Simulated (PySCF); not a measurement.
CH4BClS, SMILES CB(S)Cl. Heavy atoms are numbered as in [B:1]([Cl:2])([CH3:3])[SH:7]. Hydrogens are named by the atom that carries them.

The structure is a stationary point at B3LYP-D3(BJ)/def2-SVP. Other conformers were not sampled.

Computed with r2SCAN/def2-TZVP (PySCF).

ESP charges are fitted to the potential on shells at 1.4 to 2.0 van der Waals radii. Atomic charges (e), one atom of each kind:

| atom | Löwdin | meta-Löwdin | ESP fit | IAO | Mulliken |
|---|---|---|---|---|---|
| B1 | -1.28 | 0.07 | 0.32 | 0.09 | ? |
| Cl2 | 0.54 | -0.10 | -0.12 | -0.09 | -0.16 |
| C3 (CH3) | -0.29 | -0.47 | -0.79 | -0.59 | ? |
| H on C3 | 0.16 | 0.15 | 0.22 | 0.18 | 0.14 |
| S7 (SH) | 0.51 | -0.03 | -0.26 | -0.02 | -0.16 |
| H on S7 | 0.08 | 0.11 | 0.20 | 0.10 | ? |

Problem. Complete the blanks. (The exact figures need the calculation; the answer reports its results.)

Solution. 
- B1, Mulliken: 0.17
- C3 (CH3), Mulliken: -0.38
- H on S7, Mulliken: 0.15

Computed Mayer and Wiberg (Löwdin basis) orders of the bonds:
| bond | Mayer | Wiberg |
|---|---|---|
| B1–Cl2 | 1.23 | 2.09 |
| B1–C3 | 1.04 | 1.40 |
| B1–S7 | 1.38 | 2.00 |
